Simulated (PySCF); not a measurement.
# At⁵⁴⁺: fine-structure interval

At⁵⁴⁺ [Ar] 3d10 4s2 4p1 [4p1/2^1, M_J = 1/2] → At⁵⁴⁺ [Ar] 3d10 4s2 4p1 [4p3/2^1, M_J = 3/2], as a difference of total energies. Calculation: PySCF 2.14, in an even-tempered Gaussian basis (16 s from 8.6 bohr⁻², ratio 2.8; 13 p from 11 bohr⁻², ratio 2.8; 8 d from 20 bohr⁻², ratio 2.8; 4 f from 46 bohr⁻², ratio 3); the two-component X2C-1e Hamiltonian. Correlated levels: [Ne] frozen; the 72 highest virtual spinors dropped. "Screened" scales the spin-orbit matrix elements by Boettger's factors to mimic the two-electron term; Breit and QED terms are absent.

| method | fine-structure interval (cm⁻¹) |
| --- | --- |
| GHF (screened spin-orbit) | 1647000 |
| GMP2 (screened spin-orbit) | 1643800 |
| GHF (bare spin-orbit) | 1692900 |
